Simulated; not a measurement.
(HMg-mu-Me)2 (C2H8Mg2). The state is a triplet with charge 0. Geometry PBE0-D4/def2-SVP, that of the neutral singlet; atoms count from 1.

Cartesian coordinates in Å:
```
Mg -0.7046 0.4025 -1.1057
H -1.6359 0.8877 -2.4483
C -1.3332 -1.1188 0.4302
Mg 0.7007 -0.3961 1.1104
H 1.6015 -0.8296 2.4911
C 1.3399 1.1075 -0.4385
H -2.2694 -0.5993 0.7147
H -1.1622 -1.8187 1.2719
H -1.6172 -1.8001 -0.3965
H 1.4720 1.9434 0.2764
H 1.2821 1.6169 -1.4208
H 2.3264 0.6046 -0.4850
```

At PBE0-D4/def2-TZVP a singlet of charge 0 lies 5.00 eV below the triplet at the same geometry.

**Question.** Estimate the Mulliken populations from the PBE0/def2-TZVP orbitals of the program.

**Answer.** 
| atom | charge (e) | spin (α − β) |
| --- | --- | --- |
| Mg1 | 0.20 | 0.55 |
| H2 | -0.17 | 0.03 |
| C3 | -0.66 | 0.44 |
| Mg4 | 0.20 | 0.54 |
| H5 | -0.17 | 0.03 |
| C6 | -0.66 | 0.45 |
| H7 | 0.22 | 0.00 |
| H8 | 0.20 | -0.01 |
| H9 | 0.22 | -0.01 |
| H10 | 0.22 | 0.00 |
| H11 | 0.20 | -0.01 |
| H12 | 0.22 | -0.01 |
Mulliken values depend strongly on the basis.

**Question.** Where does the spin sit?

**Answer.** Summed by element: Mg 1.09, H 0.03, C 0.89, of 2 unpaired in all. Largest on single atoms: Mg1 0.55, Mg4 0.54, C6 0.45.

**Question.** And the Mayer bond orders between heavy atoms (over 0.3)?

**Answer.** Mg1–Mg4 0.58 (2.74 Å); Mg1–C6 0.37 (2.26 Å); C3–Mg4 0.37 (2.26 Å).
